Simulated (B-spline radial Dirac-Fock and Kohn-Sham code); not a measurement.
# Np⁵⁺: scattering cross sections and density moments

System: neptunium as Np⁵⁺ in the configuration [Rn] 5f2.

Model: configuration-average Dirac-Fock orbitals. Program: an atomic code on a B-spline grid.

```
Sum of ⟨r⟩                          : 43.36 bohr
Sum of ⟨r²⟩                         : 43.59 bohr²
Sum of ⟨1/r⟩                        : 799.97 per bohr
Langevin diamagnetic susceptibility : -34.5 × 10⁻⁶ cm³/mol
Lamb shielding (α²/3)Σ⟨1/r⟩         : 14200 ppm
```

Coherent scattering is the Thomson cross section weighted by f₀², without anomalous dispersion; incoherent scattering is Klein-Nishina weighted by S. The Lamb formula is the non-relativistic shielding expression. Electron correlation is left out.

```tsv
hν (keV)	coherent (b)	incoherent (b)	incoherent per electron (b)
1	5033	0.6564	0.00746
2	4723	2.222	0.0253
17.4793	1273	21.72	0.247
20	1086	23.42	0.266
50	311.5	33.30	0.378
100	102.3	35.55	0.404
200	30.69	32.61	0.371
500	5.715	24.67	0.280
```

Incoherent scattering overtakes coherent scattering between 100 and 200 keV.

Values without a named source are computed, but for edge energies of neutral atoms, which are taken from tables.
